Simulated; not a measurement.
Reactions of CH₆Cl₂OSi₂, SMILES `CO[Si]([SiH3])(Cl)Cl`.

Computed with an electronic-structure code on PBE0-D4/def2-TZVP structures; ΔE is electronic, products minus reactants. CBS: MP2 limit from def2 TZ/QZ plus the TZ coupled-cluster correction, frozen cores. This one scheme is used for every species. Functionals use def2-TZVPP. B3LYP here is the variant with VWN-RPA as its local correlation; programs differ in this. def2 core potentials past Kr. For Se, Sn, Te outer-core shells are correlated without core-valence functions, which leaves a few kJ/mol of doubt a bond. Scalar relativity is left out up to krypton. Each species was taken in one conformer, which may not be the lowest.

```
                                                                               reaction  CCSD/CBS(def2) (kcal/mol)  B3LYP-D4 (kcal/mol)  ωB97X-V (kcal/mol)  CCSD(T)/CBS(def2) (kcal/mol)
              `CO[Si]([SiH3])(Cl)Cl` + `N=C(O)BN` → `CO[Si](O)([SiH3])Cl` + `N=C(Cl)BN`                        4.7                  4.3                 6.4                           4.2
    `CO[Si]([SiH3])(Cl)Cl` + `[F][SnH2][SH]` → `F[Si]([SiH3])(Cl)Cl` + `C[O][SnH2][SH]`                        3.6                  5.1                 5.0                           3.5
     `CO[Si]([SiH3])(Cl)Cl` + `CC(=N)[SiH3]` → `C/C([SiH3])=N\[SiH3]` + `CO[SiH](Cl)Cl`                       -6.3                 -6.3                -5.4                          -5.9
          `CO[Si]([SiH3])(Cl)Cl` + `NB(F)[SeH]` → `CO[Si](Cl)(Cl)[SeH]` + `NB(F)[SiH3]`                        3.1                  3.5                 3.4                           2.9
`CO[Si]([SiH3])(Cl)Cl` + `[CH2]1[NH][AlH]1` → `[SiH3][CH]1[NH][AlH]1` + `CO[SiH](Cl)Cl`                       -1.9                 -0.2                -0.9                          -1.7
      `CO[Si]([SiH3])(Cl)Cl` + `NC(F)[SiH2]O` → `NC([SiH3])[SiH2]O` + `CO[Si](F)(Cl)Cl`                      -47.3                -42.4               -43.1                         -46.8
       `CO[Si]([SiH3])(Cl)Cl` + `C[SiH2][TeH]` → `[SiH3]C[SiH2][TeH]` + `CO[SiH](Cl)Cl`                       -1.2                  0.7                -0.1                          -1.1
          `CO[Si]([SiH3])(Cl)Cl` + `F[SiH](F)F` → `F[Si](F)(F)[SiH3]` + `CO[SiH](Cl)Cl`                        2.2                  2.1                 1.5                           2.4
                                `CO[Si]([SiH3])(Cl)Cl` + H₂S → `CO[Si](S)(Cl)Cl` + SiH₄                      -13.2                -12.5               -13.0                         -13.3
              `CO[Si]([SiH3])(Cl)Cl` + `OB(Cl)CF` → `CO[Si](Cl)(Cl)Cl` + `OB([SiH3])CF`                        1.6                  2.8                 2.0                           1.8
```

Largest T1 diagnostic: 0.015, for `[CH2]1[NH][AlH]1`.

Wall-clock times of runs on species here (3 to 14 atoms): PBE0-D4/def2-TZVPP single point (28 runs), 0.25 to 19 s each on 2 to 4 threads, plus one NVIDIA H100 GPU for 3 of the runs; wB97X-V/def2-TZVPP single point (28 runs), 0.45 to 40 s each on 2 to 4 threads, plus one NVIDIA H100 GPU for 3 of the runs; PBE0-D4/def2-TZVP relaxation (28 runs), 0.6 s to 2.2 min each on 2 to 4 threads, plus one NVIDIA H100 GPU for 5 of the runs; PBE0-D4/def2-TZVP vibrational analysis (18 runs), 2.9 s to 3.6 min each on 2 to 4 threads. They ran on various AMD EPYC, Arm Neoverse and Intel Xeon processors (where recorded). Some hosts and some GPUs were shared, so the times are rough. The program was a development build.
